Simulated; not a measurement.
Values are calculated unless marked as measured or tabulated.
The oganesson ion Og7+, 111 electrons, occupied as [Hg] 5f14 6p5 6d10 7s2 (not the ground configuration). Code: a radial shooting solver on a logarithmic mesh with Libxc functionals. Model: scalar-relativistic Kohn-Sham, LDA (Slater exchange, Perdew-Wang correlation), spin-polarised, spherical densities, finite nucleus; open shells are filled with parallel spins first (spin-orbit coupling, left out, can overturn this in heavy ions); Fermi nuclear charge, rms radius 6.14 fm (estimated from 0.836 A^(1/3) + 0.57 fm).

Unscreened Slater integrals over Kohn-Sham orbitals (cm^-1). They are taken over the spin-up orbitals.

| integral | value |
|---|---|
| F0(7s,7s) | 120970 |
| F0(7s,6d) | 134260 |
| G2(7s,6d) | 43739 |
| F0(7s,6p) | 141630 |
| G1(7s,6p) | 20386 |
| F0(6d,6d) | 159410 |
| F2(6d,6d) | 86988 |
| F4(6d,6d) | 59756 |
| F0(6d,6p) | 175140 |
| F2(6d,6p) | 90886 |
| G1(6d,6p) | 105300 |
| G3(6d,6p) | 67362 |
| F0(6p,6p) | 199460 |
| F2(6p,6p) | 109680 |

Derived for the open shells (J is the average intra-shell exchange parameter used in DFT+U). 6p: J = F2/5 = 21940 cm^-1.

Timing: the calculation behind this needed 0.38 s of wall time on one thread (processor not recorded).
